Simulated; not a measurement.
Problem. The dubnium ion Db18+ is in [Hg] 5f(5/2: 6, 7/2: 0) 6p(1/2: 1, 3/2: 0). Calculated with a radial shooting solver on a logarithmic mesh with Libxc functionals: Dirac Kohn-Sham, PBE, spin-unpolarised, spherical densities, finite nucleus; Fermi nuclear charge, rms radius of each element as measured or else 0.836 A^(1/3) + 0.57 fm. Sub-shells are occupied by j as written (lower j first in brackets). One electron is removed from 5d5/2, 6p1/2, 6s1/2, 5f5/2 in turn, with full relaxation. Which removal costs least, and what does each cost?

Solution. 6p1/2 386.74 eV; 5f5/2 394.84 eV; 6s1/2 423.27 eV; 5d5/2 555.83 eV. The 6p1/2 electron leaves first.

Timing: 5 timed runs behind this needed 0.21 to 0.33 s of wall time each (median 0.25 s), on one thread (processor not recorded).
